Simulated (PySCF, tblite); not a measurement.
Isomers of C4H15NSSi2. Calculated harmonic vibrations of the isolated species, GFN2-xTB (tblite), most abundant isotopes, no scaling. Errors from tens to a few hundred cm⁻¹ against measured bands are possible. Modes of hydrogen on silicon can be 10 to 20 % off. One conformer each.

Electronic energies: PBE0/pcSseg-1 single points on the GFN2-xTB geometries (PySCF, gas phase).

```
                      SMILES  electronic energy, lowest = 0 (kcal/mol)
        CCCN[Si@H]([SiH3])SC                                      19.0
     CS[Si@@H]([SiH3])NC(C)C                                      13.9
      CC(C)(C)S[SiH2]N[SiH3]                                       0.0
CS[C@@H](C)[Si@@H](C)[SiH2]N                                      21.7
     CC[Si@@H](S[SiH3])N(C)C                                       0.4
```

Task: How do GFN2-xTB zero-point energies change the relative energies?

Result: 
```json
{"SMILES": "CC(C)(C)S[SiH2]N[SiH3]", "ZPE (kcal/mol)": "111.9", "of it from modes above 1550 cm⁻¹": "60.1", "electronic (kcal/mol)": "0.0", "with ZPE, lowest = 0 (kcal/mol)": "0.0", "lowest mode (cm⁻¹)": "29", "rings": "0"}
{"SMILES": "CC[Si@@H](S[SiH3])N(C)C", "ZPE (kcal/mol)": "114.1", "of it from modes above 1550 cm⁻¹": "60.1", "electronic (kcal/mol)": "0.4", "with ZPE, lowest = 0 (kcal/mol)": "2.6", "lowest mode (cm⁻¹)": "29", "rings": "0"}
{"SMILES": "CS[Si@@H]([SiH3])NC(C)C", "ZPE (kcal/mol)": "113.1", "of it from modes above 1550 cm⁻¹": "60.7", "electronic (kcal/mol)": "13.9", "with ZPE, lowest = 0 (kcal/mol)": "15.1", "lowest mode (cm⁻¹)": "33", "rings": "0"}
{"SMILES": "CCCN[Si@H]([SiH3])SC", "ZPE (kcal/mol)": "113.5", "of it from modes above 1550 cm⁻¹": "60.4", "electronic (kcal/mol)": "19.0", "with ZPE, lowest = 0 (kcal/mol)": "20.6", "lowest mode (cm⁻¹)": "25", "rings": "0"}
{"SMILES": "CS[C@@H](C)[Si@@H](C)[SiH2]N", "ZPE (kcal/mol)": "112.8", "of it from modes above 1550 cm⁻¹": "62.3", "electronic (kcal/mol)": "21.7", "with ZPE, lowest = 0 (kcal/mol)": "22.7", "lowest mode (cm⁻¹)": "28", "rings": "0"}
```

The zero-point energies span 2.2 kcal/mol, from `CC(C)(C)S[SiH2]N[SiH3]` to `CC[Si@@H](S[SiH3])N(C)C`. The order is unchanged.

Task: And how do the electronic energies of GFN2-xTB itself compare?

Result: `CC(C)(C)S[SiH2]N[SiH3]` 0.0; `CC[Si@@H](S[SiH3])N(C)C` 7.7; `CS[Si@@H]([SiH3])NC(C)C` 28.3; `CCCN[Si@H]([SiH3])SC` 31.0; `CS[C@@H](C)[Si@@H](C)[SiH2]N` 62.5 kcal/mol, lowest = 0. Against the energies above, taken from the same isomer `CC(C)(C)S[SiH2]N[SiH3]`, the largest difference is 40.8 kcal/mol.

Task: What do entropy and thermal enthalpy add at 298.15 K and 1 bar (rigid rotor, harmonic oscillator, one conformer each)?

Result: 
| SMILES | point group | symmetry number | S (cal/(mol K)) | H − H(0) (kcal/mol) | ZPE + H − H(0) − TS (kcal/mol) |
| --- | --- | --- | --- | --- | --- |
| CC(C)(C)S[SiH2]N[SiH3] | C1 | 1 | 119.3 | 9.39 | 85.7 |
| CC[Si@@H](S[SiH3])N(C)C | C1 | 1 | 119.1 | 9.41 | 88.0 |
| CS[Si@@H]([SiH3])NC(C)C | C1 | 1 | 120.9 | 9.57 | 86.6 |
| CCCN[Si@H]([SiH3])SC | C1 | 1 | 122.7 | 9.51 | 86.4 |
| CS[C@@H](C)[Si@@H](C)[SiH2]N | C1 | 1 | 122.8 | 9.87 | 86.0 |

Wall-clock times with 23 atoms in the input: PBE0/pcSseg-1 NMR shielding in PySCF (5 runs), 58 s to 2.6 min each. They ran on one thread of various Arm Neoverse and Intel Xeon processors. The hosts were shared with other jobs, which can slow a run.
